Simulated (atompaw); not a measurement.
# Ac: PAW (atompaw) pseudisation with LDA (PW92), scalar-relativistic reference atom.

Input for atompaw 4.2.0.5:

```
Ac 89
LDA-PW scalarrelativistic loggrid 2001 logderivrange -3 5 201
7 7 6 4 0 0
7 1 0
6 2 1
0 0 0
c
c
c
c
c
c
v
c
c
c
c
v
v
c
c
c
v
c
3
3.00 2.45 2.30 2.60
y
0.1
n
n
y
0.35
n
y
0.2
y
2.2
n
custom rrkj gramschmidtortho besselshape
bessel
3.00
3.00
2.25
3.00
3.00
2.80
3.00
2.95
PWSCFOUT
UPFDX 0.0125d0 UPFXMIN -7.d0 UPFZMESH 89.d0
END
```

Command:

```bash
atompaw < Ac.input > Ac.log
```

Resulting log (summary file):

```
[... start of the log left out ...]
         rc =    3.0072825035512536
        irc =         1527
   rc_shape =    2.4603336230189008
    rc_vloc =    2.3117345405427305
    rc_core =    2.6004216311609003
   Vloc: truncated form - Vps(r)=A.sin(qr)/r for r<rc
   Projector type: RRKJ pseudization + Gram-Schmidt ortho.
   Bessel compensation charge shape zeroed at   2.4603E+00

 Number of basis functions     8
 No.   n  nodes  l      Energy         Cp coeff         Occ
  1    7    6    0   -0.3002839E+00  0.1000000E+01  0.2000000E+01
  2  999    7    0    0.1000000E+00  0.9891776E+00  0.0000000E+00
  3    6    4    1   -0.1488424E+01  0.1000000E+01  0.6000000E+01
  4    7    5    1   -0.9190538E-01 -0.5806384E+01  0.0000000E+00
  5    6    3    2   -0.1744314E+00  0.1000000E+01  0.1000000E+01
  6  999    4    2    0.3500000E+00  0.1955347E-01  0.0000000E+00
  7  999    1    3    0.2000000E+00  0.1000000E+01  0.0000000E+00
  8  999    2    3    0.2200000E+01  0.1600950E+00  0.0000000E+00

 Eigenvalues of overlap operator (in the basis of projectors):
    1       -1.51222143E+02
    2        1.59468249E-04
    3        2.11812926E-02
    4        4.83688369E-01
    5        3.02363704E+00
    6        4.38707803E+00
    7        5.86389220E+00
    8        1.49652144E+01

The overlap operator has at least one negative eigenvalue!
It might be not positive definite...
Program is stopping.
This probably means that your projectors are too similar
or that your PAW basis is incomplete.
Advice: try to change your input parameters (f.i. : reference energies).
```

The run stopped because the overlap operator built from these waves and projectors is not positive definite.

The run took about 9.5 s on one core of a shared server CPU.
